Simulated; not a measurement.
Nudged elastic band run: C2H5SSi, charge +1

Input file:

```yaml
crystal:
  periodic: [false, false, false]
  atoms:
    - { symbol: C, position_ang: [-0.104042, 0.190593, -1.44111] }
    - { symbol: Si, position_ang: [0.258581, -0.554031, 0.2296] }
    - { symbol: C, position_ang: [-0.382959, 0.183559, 1.809171] }
    - { symbol: S, position_ang: [1.161322, 0.801396, 1.858032] }
    - { symbol: H, position_ang: [-0.798868, -0.48227, -1.975611] }
    - { symbol: H, position_ang: [-0.564971, 1.186811, -1.361149] }
    - { symbol: H, position_ang: [0.822539, 0.262177, -2.035158] }
    - { symbol: H, position_ang: [0.7953, -1.92643, 0.377793] }
    - { symbol: H, position_ang: [-1.186902, 0.338207, 2.538423] }
total_charge: 1
basis:
  gaussian: { orbitals: "6-31G*" }
hamiltonian:
  xc: blyp
neb:
  order_check: false
  images: 9
  f_tol: 0.05
  max_iterations: 46
  final_atoms:
    - { symbol: C, position_ang: [-0.08292293, 0.12970984, -1.68524202] }
    - { symbol: Si, position_ang: [0.24820002, -0.72842192, -0.05676781] }
    - { symbol: C, position_ang: [-0.1670993, -0.02153453, 1.46929683] }
    - { symbol: S, position_ang: [-0.76431234, 0.50599448, 2.8618163] }
    - { symbol: H, position_ang: [-0.68895926, -0.53567874, -2.3241996] }
    - { symbol: H, position_ang: [-0.61725725, 1.07947164, -1.53667182] }
    - { symbol: H, position_ang: [0.87664915, 0.32305168, -2.19537417] }
    - { symbol: H, position_ang: [0.92948873, -2.03741931, 0.08712977] }
    - { symbol: H, position_ang: [0.26621319, 1.28483888, 3.38000352] }
  initial_path:
    images:
      - { positions_ang: [[-0.104042, 0.190593, -1.44111], [0.258581, -0.554031, 0.2296], [-0.382959, 0.183559, 1.809171], [1.161322, 0.801396, 1.858032], [-0.798868, -0.48227, -1.975611], [-0.564971, 1.186811, -1.361149], [0.822539, 0.262177, -2.035158], [0.7953, -1.92643, 0.377793], [-1.186902, 0.338207, 2.538423]] }
      - { positions_ang: [[-0.08191726, 0.17780128, -1.4474321], [0.20179432, -0.63382477, 0.19429365], [-0.30736201, 0.13152794, 1.79089807], [0.93547405, 0.9514146, 1.84774831], [-0.64183521, -0.47697698, -2.05983074], [-0.62188936, 1.11061307, -1.38751812], [0.83886663, 0.35969153, -1.92744575], [0.62368586, -2.02253995, 0.31734643], [-0.94681703, 0.40230527, 2.67193126]] }
      - { positions_ang: [[-0.05979251, 0.16500956, -1.4537542], [0.14500765, -0.71361853, 0.1589873], [-0.23176502, 0.07949689, 1.77262513], [0.7096261, 1.10143321, 1.83746463], [-0.48480243, -0.47168397, -2.14405048], [-0.67880773, 1.03441514, -1.41388725], [0.85519426, 0.45720606, -1.81973351], [0.45207172, -2.1186499, 0.25689986], [-0.70673205, 0.46640353, 2.80543952]] }
      - { positions_ang: [[-0.03766777, 0.15221784, -1.4600763], [0.08822097, -0.7934123, 0.12368094], [-0.15616803, 0.02746583, 1.7543522], [0.48377815, 1.25145181, 1.82718094], [-0.32776964, -0.46639095, -2.22827023], [-0.73572609, 0.95821722, -1.44025637], [0.8715219, 0.5547206, -1.71202126], [0.28045759, -2.21475985, 0.19645329], [-0.46664708, 0.5305018, 2.93894778]] }
      - { positions_ang: [[-0.01554302, 0.13942613, -1.4663984], [0.0314343, -0.87320606, 0.08837459], [-0.08057104, -0.02456522, 1.73607926], [0.2579302, 1.40147041, 1.81689726], [-0.17073685, -0.46109794, -2.31248997], [-0.79264446, 0.88201929, -1.4666255], [0.88784953, 0.65223513, -1.60430902], [0.10884345, -2.3108698, 0.13600672], [-0.2265621, 0.59460006, 3.07245605]] }
      - { positions_ang: [[0.00658172, 0.12663441, -1.4727205], [-0.02535238, -0.95299983, 0.05306824], [-0.00497405, -0.07659628, 1.71780633], [0.03208225, 1.55148902, 1.80661357], [-0.01370407, -0.45580492, -2.39670971], [-0.84956282, 0.80582136, -1.49299462], [0.90417716, 0.74974966, -1.49659677], [-0.06277069, -2.40697975, 0.07556015], [0.01352287, 0.65869833, 3.20596431]] }
      - { positions_ang: [[-0.01131921, 0.12724949, -1.5152248], [0.0293581, -0.90808425, 0.03110103], [-0.0373991, -0.06558393, 1.66810443], [-0.12719667, 1.34239011, 2.01765412], [-0.14875511, -0.47177969, -2.38220769], [-0.80310171, 0.86055142, -1.50173006], [0.89867156, 0.66441006, -1.63635225], [0.13568119, -2.33306766, 0.07787408], [0.06406094, 0.78392644, 3.24077215]] }
      - { positions_ang: [[-0.02922014, 0.12786458, -1.55772911], [0.08406858, -0.86316867, 0.00913382], [-0.06982415, -0.05457158, 1.61840253], [-0.28647559, 1.1332912, 2.22869466], [-0.28380614, -0.48775445, -2.36770567], [-0.75664059, 0.91528147, -1.5104655], [0.89316596, 0.57907047, -1.77610773], [0.33413308, -2.25915557, 0.080188], [0.114599, 0.90915455, 3.27557999]] }
      - { positions_ang: [[-0.04712107, 0.12847966, -1.60023341], [0.13877906, -0.81825308, -0.01283339], [-0.1022492, -0.04355923, 1.56870063], [-0.44575451, 0.92419229, 2.43973521], [-0.41885718, -0.50372922, -2.35320364], [-0.71017948, 0.97001153, -1.51920094], [0.88766035, 0.49373087, -1.91586321], [0.53258496, -2.18524348, 0.08250192], [0.16513706, 1.03438266, 3.31038783]] }
      - { positions_ang: [[-0.065022, 0.12909475, -1.64273772], [0.19348954, -0.7733375, -0.0348006], [-0.13467425, -0.03254688, 1.51899873], [-0.60503343, 0.71509339, 2.65077575], [-0.55390822, -0.51970398, -2.33870162], [-0.66371836, 1.02474158, -1.52793638], [0.88215475, 0.40839127, -2.05561869], [0.73103685, -2.1113314, 0.08481585], [0.21567513, 1.15961077, 3.34519567]] }
      - { positions_ang: [[-0.08292293, 0.12970984, -1.68524202], [0.24820002, -0.72842192, -0.05676781], [-0.1670993, -0.02153453, 1.46929683], [-0.76431234, 0.50599448, 2.8618163], [-0.68895926, -0.53567874, -2.3241996], [-0.61725725, 1.07947164, -1.53667182], [0.87664915, 0.32305168, -2.19537417], [0.92948873, -2.03741931, 0.08712977], [0.26621319, 1.28483888, 3.38000352]] }
```

Command:

```bash
$ dft run input.yaml --threads 1 --pin off --max-ram 2048MiB --backend cpu --events-out ev --progress --plain --runs-dir out
```

Output, in part (warnings, iteration lines):

```
NEB end point (image 0): max|allowed force component| = 1.400e-2 eV/Å (the criterion of neb.relax_end_points is 1.000e-2)
NEB end point (image 10): max|allowed force component| = 1.580e-2 eV/Å (the criterion of neb.relax_end_points is 1.000e-2)
NEB iter   1: max|band force component| = 1.990e1 eV/Å  barrier→ = 6.6854 eV  barrier← = 5.3785 eV  Δτ_max = 0.2000 Å  (626 SCF iters)
NEB iter   2: max|band force component| = 9.059e0 eV/Å  barrier→ = 4.2316 eV  barrier← = 2.9247 eV  Δτ_max = 0.1993 Å  (388 SCF iters)
NEB iter   3: max|band force component| = 3.585e0 eV/Å  barrier→ = 3.8214 eV  barrier← = 2.5145 eV  Δτ_max = 0.2000 Å  (337 SCF iters)
NEB iter   4: max|band force component| = 1.893e0 eV/Å  barrier→ = 3.3335 eV  barrier← = 2.0266 eV  Δτ_max = 0.2000 Å  (307 SCF iters)
NEB iter   5: max|band force component| = 1.657e0 eV/Å  barrier→ = 3.0776 eV  barrier← = 1.7706 eV  Δτ_max = 0.1992 Å  (313 SCF iters)
NEB iter   6: max|band force component| = 1.790e0 eV/Å  barrier→ = 3.2578 eV  barrier← = 1.9508 eV  Δτ_max = 0.1023 Å  (312 SCF iters)
NEB iter   7: max|band force component| = 1.437e0 eV/Å  barrier→ = 3.0730 eV  barrier← = 1.7661 eV  Δτ_max = 0.1005 Å  (290 SCF iters)
NEB iter   8: max|band force component| = 3.743e0 eV/Å  barrier→ = 2.9231 eV  barrier← = 1.6162 eV  Δτ_max = 0.0501 Å  (282 SCF iters)
NEB iter   9: max|band force component| = 8.554e-1 eV/Å  barrier→ = 2.8650 eV  barrier← = 1.5581 eV  Δτ_max = 0.0999 Å  (275 SCF iters)
NEB iter  10: max|band force component| = 8.461e-1 eV/Å  barrier→ = 2.7140 eV  barrier← = 1.4071 eV  Δτ_max = 0.1993 Å  (275 SCF iters)
NEB iter  11: max|band force component| = 1.476e0 eV/Å  barrier→ = 2.8429 eV  barrier← = 1.5360 eV  Δτ_max = 0.1004 Å  (326 SCF iters)
NEB iter  12: max|band force component| = 1.122e0 eV/Å  barrier→ = 2.6062 eV  barrier← = 1.2993 eV  Δτ_max = 0.1002 Å  (280 SCF iters)
NEB iter  13: max|band force component| = 1.045e0 eV/Å  barrier→ = 2.3403 eV  barrier← = 1.0334 eV  Δτ_max = 0.0501 Å  (270 SCF iters)
NEB iter  14: max|band force component| = 1.102e0 eV/Å  barrier→ = 2.3938 eV  barrier← = 1.0869 eV  Δτ_max = 0.0513 Å  (273 SCF iters)
NEB iter  15: max|band force component| = 1.021e0 eV/Å  barrier→ = 2.4242 eV  barrier← = 1.1173 eV  Δτ_max = 0.0995 Å  (276 SCF iters)
NEB iter  16: max|band force component| = 8.456e-1 eV/Å  barrier→ = 2.4753 eV  barrier← = 1.1684 eV  Δτ_max = 0.2000 Å  (276 SCF iters)
NEB iter  17: max|band force component| = 9.768e-1 eV/Å  barrier→ = 2.7122 eV  barrier← = 1.4053 eV  Δτ_max = 0.0999 Å  (282 SCF iters)
NEB iter  18: max|band force component| = 9.434e-1 eV/Å  barrier→ = 2.6299 eV  barrier← = 1.3230 eV  CI = image 8  Δτ_max = 0.2000 Å  (276 SCF iters)
NEB iter  19: max|band force component| = 1.059e0 eV/Å  barrier→ = 2.3038 eV  barrier← = 0.9969 eV  CI = image 8  Δτ_max = 0.1984 Å  (285 SCF iters)
NEB iter  20: max|band force component| = 9.189e-1 eV/Å  barrier→ = 2.0236 eV  barrier← = 0.7167 eV  CI = image 8  Δτ_max = 0.1972 Å  (277 SCF iters)
NEB iter  21: max|band force component| = 1.409e0 eV/Å  barrier→ = 2.2559 eV  barrier← = 0.9490 eV  CI = image 7  Δτ_max = 0.2000 Å  (284 SCF iters)
NEB iter  22: max|band force component| = 1.244e0 eV/Å  barrier→ = 2.1515 eV  barrier← = 0.8446 eV  CI = image 7  Δτ_max = 0.2000 Å  (280 SCF iters)
NEB iter  23: max|band force component| = 1.014e0 eV/Å  barrier→ = 2.2522 eV  barrier← = 0.9453 eV  CI = image 7  Δτ_max = 0.1984 Å  (281 SCF iters)
NEB iter  24: max|band force component| = 1.319e0 eV/Å  barrier→ = 2.4299 eV  barrier← = 1.1230 eV  CI = image 7  Δτ_max = 0.1898 Å  (278 SCF iters)
NEB iter  25: max|band force component| = 1.537e0 eV/Å  barrier→ = 2.4010 eV  barrier← = 1.0941 eV  CI = image 7  Δτ_max = 0.1938 Å  (291 SCF iters)
NEB iter  26: max|band force component| = 1.196e0 eV/Å  barrier→ = 2.5600 eV  barrier← = 1.2531 eV  CI = image 8  Δτ_max = 0.2000 Å  (285 SCF iters)
NEB iter  27: max|band force component| = 1.049e0 eV/Å  barrier→ = 2.4937 eV  barrier← = 1.1868 eV  CI = image 8  Δτ_max = 0.1968 Å  (288 SCF iters)
NEB iter  28: max|band force component| = 1.361e0 eV/Å  barrier→ = 2.2221 eV  barrier← = 0.9152 eV  CI = image 8  Δτ_max = 0.2000 Å  (289 SCF iters)
NEB iter  29: max|band force component| = 1.995e0 eV/Å  barrier→ = 2.1963 eV  barrier← = 0.8894 eV  CI = image 7  Δτ_max = 0.1000 Å  (287 SCF iters)
NEB iter  30: max|band force component| = 1.444e0 eV/Å  barrier→ = 2.2571 eV  barrier← = 0.9502 eV  CI = image 7  Δτ_max = 0.2000 Å  (276 SCF iters)
NEB iter  31: max|band force component| = 8.400e-1 eV/Å  barrier→ = 2.3791 eV  barrier← = 1.0722 eV  CI = image 7  Δτ_max = 0.1995 Å  (283 SCF iters)
NEB iter  32: max|band force component| = 1.985e0 eV/Å  barrier→ = 2.7702 eV  barrier← = 1.4633 eV  CI = image 3  Δτ_max = 0.1992 Å  (289 SCF iters)
NEB iter  33: max|band force component| = 1.194e0 eV/Å  barrier→ = 2.9964 eV  barrier← = 1.6895 eV  CI = image 3  Δτ_max = 0.1997 Å  (291 SCF iters)
NEB iter  34: max|band force component| = 7.793e-1 eV/Å  barrier→ = 2.8040 eV  barrier← = 1.4971 eV  CI = image 3  Δτ_max = 0.0995 Å  (292 SCF iters)
NEB iter  35: max|band force component| = 1.140e0 eV/Å  barrier→ = 2.7901 eV  barrier← = 1.4832 eV  CI = image 3  Δτ_max = 0.0502 Å  (279 SCF iters)
NEB iter  36: max|band force component| = 1.249e0 eV/Å  barrier→ = 2.7855 eV  barrier← = 1.4786 eV  CI = image 3  Δτ_max = 0.0504 Å  (278 SCF iters)
NEB iter  37: max|band force component| = 1.463e0 eV/Å  barrier→ = 2.7844 eV  barrier← = 1.4775 eV  CI = image 3  Δτ_max = 0.0501 Å  (272 SCF iters)
NEB iter  38: max|band force component| = 1.617e0 eV/Å  barrier→ = 2.7838 eV  barrier← = 1.4768 eV  CI = image 3  Δτ_max = 0.0997 Å  (271 SCF iters)
NEB iter  39: max|band force component| = 1.615e0 eV/Å  barrier→ = 2.7833 eV  barrier← = 1.4764 eV  CI = image 3  Δτ_max = 0.2000 Å  (269 SCF iters)
NEB iter  40: max|band force component| = 9.393e-1 eV/Å  barrier→ = 2.7832 eV  barrier← = 1.4763 eV  CI = image 3  Δτ_max = 0.1996 Å  (274 SCF iters)
NEB iter  41: max|band force component| = 8.873e-1 eV/Å  barrier→ = 2.7831 eV  barrier← = 1.4762 eV  CI = image 3  Δτ_max = 0.1980 Å  (276 SCF iters)
NEB iter  42: max|band force component| = 6.246e-1 eV/Å  barrier→ = 2.7830 eV  barrier← = 1.4761 eV  CI = image 3  Δτ_max = 0.2000 Å  (273 SCF iters)
NEB iter  43: max|band force component| = 2.535e-1 eV/Å  barrier→ = 2.7829 eV  barrier← = 1.4760 eV  CI = image 3  Δτ_max = 0.1964 Å  (282 SCF iters)
NEB iter  44: max|band force component| = 2.674e-1 eV/Å  barrier→ = 2.7829 eV  barrier← = 1.4760 eV  CI = image 3  Δτ_max = 0.1022 Å  (288 SCF iters)
NEB iter  45: max|band force component| = 2.597e-1 eV/Å  barrier→ = 2.7829 eV  barrier← = 1.4760 eV  CI = image 3  Δτ_max = 0.1012 Å  (253 SCF iters)
NEB iter  46: max|band force component| = 3.323e-1 eV/Å  barrier→ = 2.7829 eV  barrier← = 1.4760 eV  CI = image 3  Δτ_max = 0.0503 Å  (257 SCF iters)
Error: NEB band did not converge after 46 iterations: max|band force component| = 3.32e-1 eV/Å (threshold 5.0e-2); raise `neb.max_iterations` in a new run, which can start from the last band evaluated (`neb.initial_path`, with `crystal.atoms` and `neb.final_atoms` set to its first and last images), …
```

It did not converge within its limit. The band didn't meet its force threshold, so its energies are provisional: the largest band force was still 0.33 eV/Å, and over the last iterations the top stayed at 2.78 eV. The orbitals stay closed-shell, which can raise the energy where a bond breaks towards radicals; this wasn't checked here.

Final band (atoms are numbered from 1 in the order of the input):

| image | path coordinate (Å) | energy (kcal/mol) | Si2–S4 (Å) | C3–H9 (Å) | S4–H9 (Å) |
| --- | --- | --- | --- | --- | --- |
| 0 | 0.00 | 0.0 | 2.30 | 1.10 | 2.49 |
| 1 | 1.35 | 0.6 | 2.30 | 1.10 | 2.49 |
| 2 | 2.70 | 6.4 | 2.59 | 1.09 | 2.39 |
| 3 | 4.04 | 64.2 | 3.41 | 1.44 | 1.49 |
| 4 | 5.30 | 30.3 | 3.32 | 2.38 | 1.39 |
| 5 | 6.56 | 30.6 | 3.33 | 2.36 | 1.39 |
| 6 | 7.81 | 30.3 | 3.32 | 2.36 | 1.39 |
| 7 | 9.07 | 30.6 | 3.31 | 2.35 | 1.40 |
| 8 | 10.31 | 44.5 | 3.25 | 2.47 | 1.39 |
| 9 | 11.56 | 34.3 | 3.31 | 2.41 | 1.38 |
| 10 | 12.80 | 30.1 | 3.33 | 2.35 | 1.39 |

Time of the run: 15 min on 1 thread of Arm Neoverse V2 (shared host), peak memory 0.15 GiB.
